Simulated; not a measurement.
Reactions of AlH₆NSiTe, SMILES `[SiH3][NH][AlH][TeH]`.

Isolated molecules relaxed with PBE0-D4/def2-TZVP; ΔE leaves out vibrations. CCSD(T)/CBS is the MP2 limit (def2-TZVPP, def2-QZVPP) plus CCSD(T) − MP2 in def2-TZVPP, frozen cores. This one scheme is used for every species. DFT in def2-TZVPP. def2 core potentials past Kr. For Ge, Se, Te outer-core shells are correlated without core-valence functions, which leaves a few kJ/mol of doubt a bond. Scalar relativity is left out up to krypton. Each species was taken in one conformer, which may not be the lowest.

```csv
reaction,CCSD(T)/CBS(def2) (kJ/mol)
`[SiH3][NH][AlH][TeH]` + `[CH3][AlH2]` → `[CH3][AlH][TeH]` + `[AlH2][NH][SiH3]`,-10
`[SiH3][NH][AlH][TeH]` + `C1=NC1` → `[TeH]C1=NC1` + `[AlH2][NH][SiH3]`,133
`[SiH3][NH][AlH][TeH]` + H₂Se → `[SiH3][NH][AlH][SeH]` + H₂Te,?
`[SiH3][NH][AlH][TeH]` + `C[SiH3]` → `[SiH3][CH2][AlH][TeH]` + `N[SiH3]`,89
`[SiH3][NH][AlH][TeH]` + CH₄ → `[CH3][AlH][TeH]` + `N[SiH3]`,109
`[SiH3][NH][AlH][TeH]` + H–F → `[F][AlH][NH][SiH3]` + H₂Te,-65
`[SiH3][NH][AlH][TeH]` + HCl → `[SiH3][NH][AlH][Cl]` + H₂Te,-45
`[SiH3][NH][AlH][TeH]` + GeH₄ → `[GeH3][TeH]` + `[AlH2][NH][SiH3]`,59
`[SiH3][NH][AlH][TeH]` + H₂ → H₂Te + `[AlH2][NH][SiH3]`,?
`[SiH3][NH][AlH][TeH]` + `[SiH3]Cl` → `[SiH3][NH][AlH][SiH2]Cl` + H₂Te,?
```

Q: Fill in the missing values. (Best estimate.)

A: the program gave: `[SiH3][NH][AlH][TeH]` + H₂Se → `[SiH3][NH][AlH][SeH]` + H₂Te: -3.9 kJ/mol; `[SiH3][NH][AlH][TeH]` + H₂ → H₂Te + `[AlH2][NH][SiH3]`: +105.1 kJ/mol; `[SiH3][NH][AlH][TeH]` + `[SiH3]Cl` → `[SiH3][NH][AlH][SiH2]Cl` + H₂Te: +119.4 kJ/mol.

Largest T1 diagnostic: 0.012, for `[TeH]C1=NC1`.

Wall times of runs on species here (2 to 12 atoms): PBE0-D4/def2-TZVPP single point (22 runs), 0.05 to 5.5 s each; PBE0-D4/def2-TZVP relaxation (22 runs), 0.15 to 79 s each; CCSD(T)/def2-TZVPP single point (22 runs), 0.1 s to 3.9 min each; PBE0-D4/def2-TZVP vibrational analysis (19 runs), 0.15 s to 4 min each. They ran on 2 to 4 threads of various AMD EPYC, Arm Neoverse and Intel Xeon processors (where recorded). Some hosts were shared, and the program was a development build.
